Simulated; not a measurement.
```yaml
crystal:
  periodic: [false, false, false]
  atoms:
    - {symbol: Se, position_ang: [-0.056623, -0.601175, -0.051737]}
    - {symbol: Se, position_ang: [-0.062762, -0.204235, -3.679532]}
    - {symbol: Se, position_ang: [0.035293, 0.656820, 1.998637]}
    - {symbol: Se, position_ang: [0.132983, 0.978356, -1.858392]}
    - {symbol: Se, position_ang: [-0.048902, -0.829757, 3.591024]}
basis:
  gaussian: {orbitals: def2-TZVP, initial_orbitals: start.molden}
total_charge: 1
magnetization: {spin_polarized: true, initial_magnetization: 1}
hamiltonian: {xc: {name: wB97X-V}}
scf: {omitted_lower_state_checks: [starts]}
output: {orbitals: {seedname: orbitals}}
```

The file start.molden holds the orbitals of an earlier run on this structure, at another level or in another basis.

```sh
$ dft run in.yaml --threads 4 --pin off --events-out ev --progress --plain --max-ram 4787MiB
```

(1) Does this run fit into the memory that it is given?

Answers

(1) No. It has 240 basis functions, and the program plans for 6 GiB where 5 GiB are given.

The wB97X-V/def2-TZVP single point behind this (5 atoms in its input) lasted 1.6 s of wall time on 4 threads of AMD EPYC 7B13. The host was shared with other jobs. The program was a development build.
